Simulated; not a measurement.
`FC(Br)(Br)Br` + H₂ → `FC(Br)Br` + HBr at 500 K and 1 bar (hydrogenolysis of a C–Br bond).

Calculated with an electronic-structure code (gas phase, PBE0-D4/def2-TZVP geometries, no zero-point term in ΔE). CCSD(T)/CBS adds triple-zeta CCSD(T) − MP2 to the extrapolated MP2 energy (def2 sets, frozen cores). This one scheme is used for every species. For Br outer-core shells are correlated without core-valence functions, which leaves a few kJ/mol of doubt a bond. Scalar relativity is left out up to krypton.

```json
{"species": "`FC(Br)(Br)Br`", "CCSD(T)/CBS energy (Eh)": "-7857.76616", "H − E (kJ/mol)": "61.4", "S (J/(mol·K))": "392.0"}
{"species": "H₂", "CCSD(T)/CBS energy (Eh)": "-1.17544", "H − E (kJ/mol)": "41.0", "S (J/(mol·K))": "145.5"}
{"species": "`FC(Br)Br`", "CCSD(T)/CBS energy (Eh)": "-5285.06130", "H − E (kJ/mol)": "82.7", "S (J/(mol·K))": "353.7"}
{"species": "HBr", "CCSD(T)/CBS energy (Eh)": "-2573.91920", "H − E (kJ/mol)": "30.5", "S (J/(mol·K))": "213.7"}
```

H − E and S are ideal-gas, rigid-rotor, harmonic terms from PBE0-D4/def2-TZVP. For small species the MP2-based limit differs from directly extrapolated CCSD(T) by up to some mEh (0.8 for H₂); such offsets cancel only in part. 1 Eh = 2625.50 kJ/mol, R = 8.31446 J/(mol·K).

By hand: ΔE, ΔH, ΔS and ΔG.

ΔE = (-5285.06130) + (-2573.91920) − (-7857.76616) − (-1.17544) = -0.03890 Eh = -102.1 kJ/mol. Δ(H − E) = 82.7 + 30.5 − 61.4 − 41.0 = 10.8, so ΔH = -91.3 kJ/mol. ΔS = 353.7 + 213.7 − 392.0 − 145.5 = 29.9 J/(mol·K). ΔG = -91.3 − 500 × (29.9)/1000 = -106.2 kJ/mol.

By hand: the equilibrium constant, and the temperature at which ΔG would vanish if ΔH and ΔS stayed fixed.

log₁₀ K = −ΔG/(RT ln 10) = 11.1. ΔH and −TΔS have one sign here, so there is no such temperature.

ΔH outweighs TΔS. A doubt of 5 kJ/mol in ΔE shifts log₁₀ K by 0.5 here. These are equilibria of isolated gas molecules and say nothing of rates. Largest T1 diagnostic: 0.009 (customary marks: 0.02 for closed shells, 0.045 for open ones).

Wall-clock times of runs on species here (2 to 5 atoms): PBE0-D4/def2-TZVP relaxation (4 runs), 0.15 to 25 s each; PBE0-D4/def2-TZVP vibrational analysis (4 runs), 0.15 s to 2 min each. They ran on 2 to 4 threads of various AMD EPYC and Arm Neoverse processors (where recorded). Some hosts were shared, so the times are rough. The program was a development build.
